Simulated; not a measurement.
C3H5FOSi, SMILES `C#C[SiH](F)OC`. Total charge 0; spin multiplicity 1. All single points use the PBE0-D4/def2-TZVP geometry. It is one conformer, not always the lowest.

```xyz
11

C     1.898   -0.932   -1.542
C     0.920   -0.279   -1.278
Si   -0.590    0.665   -0.895
F    -0.146    2.187   -0.739
O    -1.274    0.118    0.465
C    -0.617   -0.151    1.686
H     2.766   -1.505   -1.779
H    -1.597    0.581   -1.961
H     0.318   -0.697    1.523
H    -0.398    0.777    2.221
H    -1.280   -0.763    2.299
```

Task: What is the dipole moment at PBE/def2-TZVPP? (Best estimate.)

Result: Computed: 2.03 D, with components (1.03, -1.60, 0.72) D in this frame, pointing from negative to positive charge.

Task: And with r2SCAN, B3LYP, ωB97M-V? (An estimate is asked.)

Result: The calculation gave: r2SCAN 2.11 D, B3LYP 2.12 D, ωB97M-V 2.14 D.

Task: Give the Mulliken charges with PBE, r2SCAN, ωB97M-V in def2-TZVPP. (Estimate.)

Result: the program gave:
```json
{"atom": "C1", "PBE": "-0.01", "r2SCAN": "-0.08", "ωB97M-V": "-0.02"}
{"atom": "C2", "PBE": "-0.35", "r2SCAN": "-0.35", "ωB97M-V": "-0.40"}
{"atom": "Si3", "PBE": "0.62", "r2SCAN": "0.77", "ωB97M-V": "0.70"}
{"atom": "F4", "PBE": "-0.27", "r2SCAN": "-0.31", "ωB97M-V": "-0.30"}
{"atom": "O5", "PBE": "-0.29", "r2SCAN": "-0.37", "ωB97M-V": "-0.35"}
{"atom": "C6", "PBE": "-0.14", "r2SCAN": "0.00", "ωB97M-V": "-0.18"}
{"atom": "H7", "PBE": "0.21", "r2SCAN": "0.22", "ωB97M-V": "0.23"}
{"atom": "H8", "PBE": "-0.09", "r2SCAN": "-0.09", "ωB97M-V": "-0.04"}
{"atom": "H9", "PBE": "0.10", "r2SCAN": "0.06", "ωB97M-V": "0.11"}
{"atom": "H10", "PBE": "0.11", "r2SCAN": "0.07", "ωB97M-V": "0.13"}
{"atom": "H11", "PBE": "0.11", "r2SCAN": "0.07", "ωB97M-V": "0.13"}
```

B3LYP here is the variant with VWN-RPA as its local correlation; programs differ in this.

Wall times of runs on this molecule (11 atoms): PBE0-D4/def2-TZVPP single point, 3.5 s; B97M-V/def2-TZVPP single point, 11 s; wB97M-V/def2-TZVPP single point, 13 s; PBE0-D4/def2-TZVP relaxation, 39 s; PBE0-D4/def2-TZVP vibrational analysis, 3.2 min. They ran on 4 threads of Arm Neoverse V1. The hosts were shared, and the program was a development build.
